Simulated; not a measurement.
Reactions of H₆NPSSi, SMILES `NPS[SiH3]`.

Isolated molecules relaxed with PBE0-D4/def2-TZVP; ΔE leaves out vibrations. CCSD(T)/CBS is the MP2 limit (def2-TZVPP, def2-QZVPP) plus CCSD(T) − MP2 in def2-TZVPP, frozen cores. This one scheme is used for every species, atoms too. DFT in def2-TZVPP. B3LYP here is the variant with VWN-RPA as its local correlation; programs differ in this. Open shells (•) are unrestricted, without spin–orbit coupling. Spin–orbit coupling would lower the free atoms: a little for S, Si. Elements past krypton have def2 core potentials. Bonds to Te, Zn are less sure, by a few kJ/mol each and by 10 to 20 or more in all where they break to atoms, as the def2 sets lack core-valence functions. Scalar relativity is left out up to krypton. Each species was taken in one conformer, which may not be the lowest.

```csv
reaction,B2PLYP (eV),r2SCAN-D4 (eV),B3LYP-D4 (eV)
`NPS[SiH3]` + `[F][ZnH]` → `N[PH][Zn][F]` + `[SiH3]S`,0.10,0.14,0.13
`NPS[SiH3]` + `[AlH3]` → `N[PH][AlH2]` + `[SiH3]S`,0.05,0.06,0.10
`NPS[SiH3]` + H₂Te → `NP[TeH]` + `[SiH3]S`,-0.10,-0.08,-0.09
`NPS[SiH3]` + `C[SiH2]F` → `C[SiH](F)PN` + `[SiH3]S`,0.27,0.26,0.27
`NPS[SiH3]` → 6 H• + N• + P• + S• + Si•,30.79,31.21,31.44
```

Q: Give the CCSD(T)/CBS values in the same order. (Estimate.)

A: The calculation gave: 0.10, 0.06, -0.09, 0.26, 31.28 eV.

Largest T1 diagnostic: 0.018, for `[F][ZnH]`.

Wall times of runs on species here (3 to 12 atoms): PBE0-D4/def2-TZVPP single point (10 runs), 0.25 to 4.9 s each on 2 to 4 threads; PBE0-D4/def2-TZVP vibrational analysis (9 runs), 1.5 s to 2.7 min each on 2 threads. They ran on various AMD EPYC, Arm Neoverse and Intel Xeon processors (where recorded). Some hosts were shared with other jobs. The program was a development build.
